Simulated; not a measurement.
Initial-state core-level shifts of neutral thorium when its valence configuration changes from [Rn] 6d2 7s2. Method: scalar-relativistic Kohn-Sham, BLYP, spin-polarised, spherical densities, finite nucleus; open shells are filled with parallel spins first (spin-orbit coupling, left out, can overturn this in heavy ions); Fermi nuclear charge, rms radius 5.7848 fm; computed with a radial shooting solver on a logarithmic mesh with Libxc functionals. Shifts are changes of the shell-averaged eigenvalues in eV (positive: less bound); the change of the density at the nucleus, which sets a Mossbauer isomer shift, is in e/bohr^3, on a base of 5.731e+06.

| valence | 2s | 3s | 4s | 4d | density at nucleus |
|---|---|---|---|---|---|
| 6d3 7s1 | +1.240 | +1.232 | +1.224 | +1.225 | -138.3 |
| 6d2.5 7s1.5 | +0.635 | +0.631 | +0.626 | +0.627 | -72.4 |
| 6d4 | +2.179 | +2.165 | +2.151 | +2.152 | -275.0 |
| 6d3 7p1 | -0.053 | -0.066 | -0.076 | -0.075 | -270.7 |
| 5f1 6d2 7s1 | +4.980 | +5.280 | +5.226 | +5.214 | -213.4 |
| 5f0.5 6d1.5 7s2 | +2.139 | +2.309 | +2.279 | +2.272 | -47.7 |
| 6d2 7s1 7p1 | -1.196 | -1.199 | -1.201 | -1.200 | -116.5 |
| 5f1 6d1 7s2 | +4.093 | +4.413 | +4.361 | +4.348 | -91.4 |
| 5f0.5 6d2 7s1.5 | +2.700 | +2.864 | +2.831 | +2.824 | -116.1 |

Cost: 10 timed runs behind this took 0.21 to 0.22 s of wall time each (median 0.21 s), on one thread (processor not recorded).
